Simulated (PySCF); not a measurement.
Geometries of 4 isomers of C3H6F2Ge, from PySCF 2.14.0, PBE0-D3(BJ)/def2-SVP geometry optimisation, gas phase. One conformer each, no zero-point energy, no frequencies.

**Question.** Which is lowest in electronic energy at this level?
A.
```xyz
12
angstrom
F     -0.831    0.572    1.715
C     -0.855    0.557    0.335
C     -0.813   -0.897   -0.143
Ge     1.170   -0.802   -0.087
C      0.512    1.092   -0.130
F      0.428    1.529   -1.433
H     -1.714    1.164   -0.005
H     -1.154   -0.983   -1.185
H     -1.383   -1.592    0.488
H      1.953   -1.280   -1.320
H      1.830   -1.271    1.217
H      0.904    1.897    0.511
```
B.
```xyz
12
angstrom
C     -0.945    1.455    0.177
C     -0.380    0.250    0.048
C     -1.127   -0.949   -0.447
F     -0.725   -2.073    0.239
Ge     1.503   -0.004    0.445
F      2.203   -0.669   -1.014
H     -2.010    1.619   -0.031
H     -0.372    2.336    0.484
H     -0.905   -1.110   -1.516
H     -2.217   -0.828   -0.325
H      1.797   -1.016    1.559
H      2.173    1.360    0.683
```
C.
```xyz
12
angstrom
C     -0.952   -1.128   -0.740
C     -0.276   -0.167   -0.106
Ge     1.678   -0.069   -0.132
C     -1.015    0.885    0.660
F     -0.560    2.115    0.315
F     -0.792    0.742    1.988
H     -0.448   -1.926   -1.294
H     -2.049   -1.159   -0.731
H      2.182   -1.393   -0.733
H      2.225    0.112    1.291
H      2.141    1.105   -1.010
H     -2.106    0.859    0.487
```
D.
```xyz
12
angstrom
F      1.117    2.095    0.425
C      0.786    0.934   -0.217
C     -0.726    0.721   -0.375
C     -0.833   -0.805   -0.261
F     -1.982   -1.237    0.340
Ge     0.897   -0.816    0.744
H      1.314    0.908   -1.185
H     -1.188    1.175   -1.267
H     -1.214    1.154    0.515
H     -0.743   -1.304   -1.241
H      0.702   -0.674    2.259
H      2.002   -1.828    0.396
```

**Answer.** B. That is `C=[C](CF)[GeH2][F]`, 18.5 kcal/mol below the next.

| SMILES | atoms numbered as above | E (Eh) | relative (kcal/mol) | relative (kJ/mol) | dipole (D) |
| --- | --- | --- | --- | --- | --- |
| C=[C](CF)[GeH2][F] | [CH2:1]=[C:2]([CH2:3][F:4])[GeH2:5][F:6] | -2393.52521 | 0.0 | 0.0 | 3.02 |
| C=[C]([GeH3])C(F)F | [CH2:1]=[C:2]([GeH3:3])[CH:4]([F:5])[F:6] | -2393.49570 | 18.5 | 77.5 | 2.18 |
| F[C@@H]1[CH2][GeH2][C@H]1F | [F:1][C@@H:2]1[CH2:3][GeH2:4][C@H:5]1[F:6] | -2393.48760 | 23.6 | 98.7 | 0.90 |
| F[C@@H]1C[C@H](F)[GeH2]1 | [F:1][C@@H:2]1[CH2:3][C@H:4]([F:5])[GeH2:6]1 | -2393.48074 | 27.9 | 116.8 | 1.70 |

As drawn, the lowest has a C=C bond outside aromatic rings, which the highest lacks; the highest has a four-membered ring, which the lowest lacks.

Time and hardware: 4 timed runs behind this (PBE0-D3(BJ)/def2-SVP geometry optimisation; inputs of 12 atoms) took 59 to 89 s of wall time each, on one thread of Arm Neoverse V1 or Arm Neoverse V2. The hosts were shared, so the times are rough.
